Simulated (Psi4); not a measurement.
Br$_{3}$Hf (SMILES [Br][Hf]([Br])[Br]), doublet, at a GFN2-xTB geometry (such geometries of metal compounds can be far from the true shape) (the multiplicity is a formal guess) (core potentials on Hf). Base run: SVWN/def2-SVP run with Psi4.

Geometry (Å):
```xyz
4

Hf    -0.0113     0.0109     0.0241
Br    -1.9158    -1.5056    -0.2386
Br    -0.0453     2.2135    -1.0452
Br     1.9843    -0.7303     1.2343
```
Charge 0, spin multiplicity 2.
Orbitals are unrestricted.
All else is at Psi4's defaults (density fitting).
Base energy -7761.42361 Eh.

Each row names what was changed in the base input (with any setting that the change needs).

| change | ΔE vs base (kcal/mol) | <S^2> | SCF cycles | outcome |
|---|---|---|---|---|
| base | 0.000 | 0.753 | 10 | converged |
| charge = 0; multiplicity = 6 | 247.8 | 8.751 | 42 | converged |
| charge = 2; multiplicity = 2 | 554.3 | 0.752 | 15 | converged |
| charge = -1; multiplicity = 1 | -41.01 | 0.000 | 10 | converged |
| charge = 0; multiplicity = 4 | - | - | - | not converged |
| charge = 1; multiplicity = 1 | 189.3 | 0.000 | 12 | converged |
| charge = 1; multiplicity = 3 | 252.1 | 2.002 | 17 | converged |

Open shells are given as the SCF converged; they aren't shown to be the lowest states, and a large step between rows can be another state.

All states are at the same geometry, so the differences are vertical. Another spin state of an ion may lie lower. Anions depend strongly on diffuse functions, and one that lies above the neutral species isn't bound at this level. A row whose <S^2> is well above S(S+1) is a mixture of spin states.
